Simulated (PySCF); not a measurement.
In(Et)(OH)2 (C₂H₇InO₂), SMILES C[CH2][In]([OH])[OH].

Coordinates come from a B3LYP-D3(BJ)/def2-SVP optimisation. The structure was generated by enumeration; whether it is a known compound was not checked. The def2 effective core potentials stand for the cores of In; spin–orbit coupling is left out. The values are those of a single conformer.

Two levels are set side by side: PBE/def2-TZVP (PySCF) and B3LYP/def2-TZVP (PySCF). Same geometry, gas phase. Differences are taken from unrounded values.

```
quantity                     B3LYP
---------------------------  -----
orbital gap (eV)              6.14
highest occupied level (eV)  -7.60
lowest empty level (eV)      -1.46
dipole moment (D)             3.36
mean polarisability (bohr³)   68.8
```

Problem. What does PBE give, and how far is it from B3LYP? (The exact figures need the calculation; the answer reports its results.)

Solution. 
```tsv
quantity	PBE	PBE minus B3LYP
orbital gap (eV)	4.32	-1.81
highest occupied level (eV)	-6.31	1.29
lowest empty level (eV)	-1.99	-0.53
dipole moment (D)	3.16	-0.20
mean polarisability (bohr³)	71.8	3.0
```

Without exact exchange PBE keeps part of each electron's self-repulsion, which lifts occupied levels and narrows the gap. Loosely held outer electrons make PBE densities more polarisable. Differences between two approximate levels are no errors against the true value.

Rough cost on one machine, each run with all the roots and properties that it gave: B3LYP against PBE within a factor of 2.
